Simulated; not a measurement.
Compare A (`C[SiH](N)[GaH2]`) with its isomer B (`C[N]([SiH3])[GaH2]`).

Computed with an electronic-structure code on PBE0-D4/def2-TZVP structures; ΔE is electronic, products minus reactants. CCSD(T)/CBS is the MP2 limit (def2-TZVPP, def2-QZVPP) plus CCSD(T) − MP2 in def2-TZVPP, frozen cores. DFT in def2-TZVPP. B3LYP here is the variant with VWN-RPA as its local correlation; programs differ in this. For Ga outer-core shells are correlated without core-valence functions, which leaves a few kJ/mol of doubt a bond. Scalar relativity is left out up to krypton. Each species was taken in one conformer, which may not be the lowest.

**Question.** Which isomer does CCSD(T)/CBS put lower? Give the gap. (Estimate.)

**Answer.** The program gave: A, by 24.3 kJ/mol.

**Question.** Give E(B) − E(A) in kJ/mol with BLYP-D4, B3LYP-D4, LDA (SPW92), HF/def2-TZVPP, CCSD/def2-TZVPP, B3LYP, r2SCAN-D4. (Estimate.)

**Answer.** The program gave: BLYP-D4 24.7, B3LYP-D4 27.3, LDA (SPW92) 29.8, HF/def2-TZVPP 21.2, CCSD/def2-TZVPP 21.5, B3LYP 31.4, r2SCAN-D4 32.9. None reverses the order clearly.

**Question.** Does the order hold for the free energy at 298.15 K (harmonic terms from PBE0-D4)? (Best estimate.)

**Answer.** Computed: Yes: G(B) − G(A) = +22.5 kJ/mol, for one conformer each.

Largest T1 diagnostic: 0.014.

At CCSD(T), def2-SVP lies −33.9 kJ/mol from the extrapolated value and def2-TZVPP −5.0 kJ/mol. The D4 term adds −4.1 kJ/mol with B3LYP and −2.0 kJ/mol with PBE0; it sums over pairs of atoms, weighted by their polarisabilities, and B3LYP, whose exchange is more repulsive, gets the larger term.

Wall-clock times of runs on species here (12 atoms): BLYP-D4/def2-TZVPP single point (2 runs), 2.3 to 2.6 s each; r2SCAN-D4/def2-TZVPP single point (2 runs), 6 to 6.5 s each; MP2/def2-QZVPP single point (2 runs), 30 to 39 s each; CCSD(T)/def2-TZVPP single point (2 runs), 3.5 to 3.9 min each. They ran on 4 threads of Arm Neoverse V1 or Arm Neoverse V2. The hosts were shared, and the program was a development build.
